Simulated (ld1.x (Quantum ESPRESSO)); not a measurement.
How hard is this polonium TM semilocal potential?

```
Element                 : Po (Z = 84)
Generator               : ld1.x (Quantum ESPRESSO) 7.5
Type                    : norm-conserving Troullier–Martins (semilocal form)
Functional              : PBE
Relativity              : scalar-relativistic
Frozen core             : [Xe] 4f14 5d10
Valence charge          : 6
Reference configuration : 6s2 6p3.75 (charge +0.25)
Partial waves           : 6p (bound): rc 1.85 bohr; 6s (bound): rc 1.85 bohr
Local potential         : the s channel
Core correction         : none
```

The pseudo-atom Hamiltonian at the reference potential is diagonalised in spherical Bessel functions j_l(qr) that vanish at 20 bohr, with q² up to the cutoff. All-electron valence levels (Ry): 6p -0.5412, 6s -1.3836.

Q: How do the lowest levels (Ry) of each channel move with the cutoff, and are there ghosts?

A:

```json
{"cutoff (Ry)": "8", "p #1": "-0.5184", "p #2": "-0.0268", "s #1": "-1.3215", "Σ f·Δε (mRy)": "209.6"}
{"cutoff (Ry)": "10", "p #1": "-0.5227", "p #2": "-0.0272", "s #1": "-1.3548", "Σ f·Δε (mRy)": "127.0"}
{"cutoff (Ry)": "15", "p #1": "-0.5245", "p #2": "-0.0273", "s #1": "-1.3674", "Σ f·Δε (mRy)": "94.7"}
{"cutoff (Ry)": "21", "p #1": "-0.5299", "p #2": "-0.0277", "s #1": "-1.3725", "Σ f·Δε (mRy)": "64.6"}
{"cutoff (Ry)": "25", "p #1": "-0.5359", "p #2": "-0.0282", "s #1": "-1.3767", "Σ f·Δε (mRy)": "33.7"}
{"cutoff (Ry)": "30", "p #1": "-0.5394", "p #2": "-0.0285", "s #1": "-1.3813", "Σ f·Δε (mRy)": "11.5"}
{"cutoff (Ry)": "40", "p #1": "-0.5402", "p #2": "-0.0286", "s #1": "-1.3830", "Σ f·Δε (mRy)": "4.9"}
{"cutoff (Ry)": "50", "p #1": "-0.5407", "p #2": "-0.0287", "s #1": "-1.3832", "Σ f·Δε (mRy)": "2.6"}
{"cutoff (Ry)": "55", "p #1": "-0.5409", "p #2": "-0.0287", "s #1": "-1.3834", "Σ f·Δε (mRy)": "1.5"}
{"cutoff (Ry)": "60", "p #1": "-0.5410", "p #2": "-0.0287", "s #1": "-1.3835", "Σ f·Δε (mRy)": "0.9"}
{"cutoff (Ry)": "80", "p #1": "-0.5411", "p #2": "-0.0287", "s #1": "-1.3835", "Σ f·Δε (mRy)": "0.4"}
{"cutoff (Ry)": "400", "p #1": "-0.5412", "p #2": "-0.0287", "s #1": "-1.3836", "Σ f·Δε (mRy)": "0.0"}
```

Result: no extra level below or beside the all-electron valence levels (p, s tested); the semilocal form is local in each channel, so this says nothing of the separable form that plane-wave codes build from it; 10 mRy is reached at 35 Ry and 1 mRy at 60 Ry.

Timing: the calculation behind this took 1.8 s of wall time on one thread (processor not recorded).
